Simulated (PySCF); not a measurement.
Isomers of C3ClF3O, one GFN2-xTB conformer each. Single-point energies are computed at PBE0/pcSseg-1 (PySCF, gas phase, no added dispersion term), electronic only.

Question: Rank them by PBE0/pcSseg-1 energy, lowest first (kcal/mol).
A. `FC(F)(C(=C=O)Cl)F`
B. `[O:1]=[C:2]([Cl:3])[C:4]([F:5])=[C:6]([F:7])[F:8]` with O1–C2–C4–F5 180°

Answer: A (0.0), B (4.6).

As drawn, the lower has cumulated double bonds, which the higher lacks. GFN2-xTB itself gives, in the same order: 0.0, 4.2. Both levels put the same isomer lowest.

Which frontier levels, dipoles and rotational constants go with these structures?

| SMILES | HOMO (eV, PBE0/pcSseg-1) | LUMO (eV) | dipole (D) | A, B, C (MHz) |
| --- | --- | --- | --- | --- |
| O=C=C(Cl)C(F)(F)F | -7.87 | -2.98 | 1.12 | 2023, 1565, 1041 |
| O=C(Cl)C(F)=C(F)F | -8.56 | -2.50 | 1.65 | 3289, 1127, 839.2 |

Of two timed runs behind this (PBE0/pcSseg-1 NMR shielding; inputs of 8 atoms), the shorter took 14 s of wall time and the longer 38 s, on one thread of Arm Neoverse V1 (where recorded). Some hosts were shared, so the times are rough.
